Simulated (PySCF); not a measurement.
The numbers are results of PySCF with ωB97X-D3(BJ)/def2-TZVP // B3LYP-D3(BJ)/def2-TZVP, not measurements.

```python
import json, numpy as np
from pyscf import gto, dft
from fastk import lowrank_exchange
atoms = """
B     -0.000643     0.336662    -0.000001
H     -1.073773    -0.170382     0.000004
H      1.074416    -0.166279    -0.000003
"""
def scf(charge, spin, dm0=None):
    mol = gto.M(atom=atoms, basis='def2-tzvp', ecp={}, charge=charge, spin=spin, verbose=4, max_memory=3780)
    mf = dft.KS(mol, xc='wb97x-d3bj').density_fit(auxbasis="def2-universal-jkfit")
    mf.grids.level = 3
    mf.conv_tol = 1e-8
    mf.max_cycle = 60
    mf.kernel(dm0)
    if not mf.converged:
        mf = mf.newton().run(mf.mo_coeff, mf.mo_occ).undo_soscf()
    return mf
mf = scf(0, 1)
lowrank_exchange(mf)  # same exchange matrices as the stock routine, built faster for response steps
mo, _, stable, _ = mf.stability(return_status=True)
if not stable:
    mf.kernel(mf.make_rdm1(mo, mf.mo_occ))
e, occ = np.ravel(mf.mo_energy), np.ravel(mf.mo_occ)
ev = 27.211386245988
occupied, empty = np.sort(e[occ > 0]) * ev, np.sort(e[occ == 0]) * ev
print("highest occupied levels (eV):", np.round(occupied[-6:], 3))
print("lowest empty levels (eV):", np.round(empty[:6], 3))
res = dict(converged=bool(mf.converged), energy=mf.e_tot, dispersion=float(mf.get_dispersion()) if mf.do_disp() else 0.0, nlc=bool(mf.do_nlc()), nao=mf.mol.nao, cycles=mf.cycles,
           occupied=occupied[-8:].tolist(), empty=empty[:8].tolist(), dipole=mf.dip_moment().tolist(), s2=float(mf.spin_square()[0]),
           mulliken=mf.mulliken_pop(verbose=3)[1].tolist(), meta_lowdin=mf.mulliken_meta(verbose=3)[1].tolist())
res["spin_pop"] = mf.mulliken_spin_pop(verbose=3)[1].tolist()
json.dump(res, open("result.json", "w"))
```

Output (fastk is a local helper that only speeds up exchange builds; the second block of atomic charges is the meta-Löwdin one):

```
nuclear repulsion = 4.70486538764279
number of shells = 19
number of NR pGTOs = 62
number of NR cGTOs = 43
basis = def2-tzvp
ecp = {}

******** <class 'pyscf.df.df_jk.DFUKS'> ********
method = DFUKS
initial guess = minao
damping factor = 0
level_shift factor = 0
DIIS = <class 'pyscf.scf.diis.CDIIS'>
diis_start_cycle = 1
diis_space = 8
diis_damp = 0
SCF conv_tol = 1e-08
SCF conv_tol_grad = None
SCF max_cycles = 60
direct_scf = False
number electrons alpha = 4  beta = 3
XC library pyscf.dft.libxc version 7.1.2
    S. Lehtola, C. Steigemann, M. J. T. Oliveira, and M. A. L. Marques,  SoftwareX 7, 1–5 (2018)
XC functionals = wb97x-d3bj
    N. Mardirossian and M. Head-Gordon,  Phys. Chem. Chem. Phys. 16, 9904–9924 (2014)
radial grids:
    Treutler-Ahlrichs [JCP 102, 346 (1995); DOI:10.1063/1.469408] (M4) radial grids

becke partition: Becke, JCP 88, 2547 (1988); DOI:10.1063/1.454033
grids dens level: 3
symmetrized grids: False
small_rho_cutoff = 0
tot grids = 33664
******** <class 'pyscf.df.df.DF'> ********
auxbasis = def2-universal-jkfit
Create RSH-DF object <pyscf.df.df.DF object at 0x12e1ecf11990> for omega=0.3
******** <class 'pyscf.df.df.DF'> ********
auxbasis = auxmol.basis = def2-universal-jkfit
Calc dispersion correction with DFTD3.
Parameters: xc=wb97x, version=d3bj, atm=False
init E= -25.767632349859
  alpha nocc = 4  HOMO = -0.108187574144774  LUMO = -0.0569069366383825
  beta  nocc = 3  HOMO = -0.400462003431144  LUMO = -0.108187574144774

WARN: HOMO -0.108187574144774 >= LUMO -0.108187574144774

cycle= 1 E= -25.9465949201199  delta_E= -0.179  |g|= 0.0946  |ddm|= 0.764
  alpha nocc = 4  HOMO = -0.322356435170693  LUMO = -0.00728302371125734
  beta  nocc = 3  HOMO = -0.49643950133712  LUMO = -0.0127218919355577
  HOMO = -0.322356435171  LUMO = -0.0127218919356  gap/eV = 8.42559
cycle= 2 E= -25.9571811853765  delta_E= -0.0106  |g|= 0.0305  |ddm|= 0.165
  alpha nocc = 4  HOMO = -0.306875472310345  LUMO = 0.0132662505033498
  beta  nocc = 3  HOMO = -0.478894916201282  LUMO = 0.0102400931778799
  HOMO = -0.30687547231  LUMO = 0.0102400931779  gap/eV = 8.62915
cycle= 3 E= -25.9584176676794  delta_E= -0.00124  |g|= 0.0109  |ddm|= 0.0492
  alpha nocc = 4  HOMO = -0.311908985280335  LUMO = 0.0122737098180945
  beta  nocc = 3  HOMO = -0.480310268350536  LUMO = 0.00979604835409729
  HOMO = -0.31190898528  LUMO = 0.0097960483541  gap/eV = 8.75404
cycle= 4 E= -25.9586582932166  delta_E= -0.000241  |g|= 0.00271  |ddm|= 0.0296
  alpha nocc = 4  HOMO = -0.312287494516431  LUMO = 0.0122853960329164
  beta  nocc = 3  HOMO = -0.480504612493313  LUMO = 0.00986621418899319
  HOMO = -0.312287494516  LUMO = 0.00986621418899  gap/eV = 8.76625
cycle= 5 E= -25.9586751128659  delta_E= -1.68e-05  |g|= 0.000696  |ddm|= 0.00732
  alpha nocc = 4  HOMO = -0.312324010624225  LUMO = 0.0124888910214674
  beta  nocc = 3  HOMO = -0.480284750536228  LUMO = 0.0100802922127042
  HOMO = -0.312324010624  LUMO = 0.0100802922127  gap/eV = 8.77307
cycle= 6 E= -25.9586760934992  delta_E= -9.81e-07  |g|= 0.000128  |ddm|= 0.00188
  alpha nocc = 4  HOMO = -0.312322243988655  LUMO = 0.0124904227163401
  beta  nocc = 3  HOMO = -0.480288012487847  LUMO = 0.0100795328267025
  HOMO = -0.312322243989  LUMO = 0.0100795328267  gap/eV = 8.77300
cycle= 7 E= -25.958676124083  delta_E= -3.06e-08  |g|= 2.71e-05  |ddm|= 0.000359
  alpha nocc = 4  HOMO = -0.312320288144473  LUMO = 0.0124895804946095
  beta  nocc = 3  HOMO = -0.480288184073826  LUMO = 0.0100729818528344
  HOMO = -0.312320288144  LUMO = 0.0100729818528  gap/eV = 8.77277
cycle= 8 E= -25.958676125554  delta_E= -1.47e-09  |g|= 4.6e-06  |ddm|= 8.55e-05
  alpha nocc = 4  HOMO = -0.31231998662666  LUMO = 0.0124899610956629
  beta  nocc = 3  HOMO = -0.480288379175539  LUMO = 0.0100738018972674
  HOMO = -0.312319986627  LUMO = 0.0100738018973  gap/eV = 8.77278
Extra cycle  E= -25.9586761255885  delta_E= -3.45e-11  |g|= 2.02e-06  |ddm|= 1.14e-05
converged SCF energy = -25.9586761255885  <S^2> = 0.75114784  2S+1 = 2.0011475
uhf_internal: lowest eigs of H = [0.08332286 0.39140384 0.45938685]
<class 'pyscf.df.df_jk.DFUKS'> wavefunction is stable in the internal stability analysis
highest occupied levels (eV): [-187.437  -17.223  -16.477  -13.336  -13.069   -8.499]
lowest empty levels (eV): [-0.013  0.274  0.34   3.488  3.665  4.313]
Calc dispersion correction with DFTD3.
Parameters: xc=wb97x, version=d3bj, atm=False
Dipole moment(X, Y, Z, Debye):  0.00104, -0.54237,  0.00000
 ** Mulliken atomic charges   ( Nelec_alpha | Nelec_beta ) **
charge of  0B =     -0.10502  (     3.04407      2.06096 )
charge of  1H =      0.05251  (     0.47797      0.46952 )
charge of  2H =      0.05251  (     0.47797      0.46952 )
 ** Mulliken pop alpha/beta on meta-lowdin orthogonal AOs **
 ** Mulliken atomic charges   ( Nelec_alpha | Nelec_beta ) **
charge of  0B =     -0.05505  (     3.02740      2.02765 )
charge of  1H =      0.02752  (     0.48630      0.48618 )
charge of  2H =      0.02752  (     0.48630      0.48618 )
 ** Mulliken Spin Density (per atom)  **
spin density of  0 B =      0.98311
spin density of  1 H =      0.00844
spin density of  2 H =      0.00845
```

Cost: about 10 core-seconds (a rough figure).
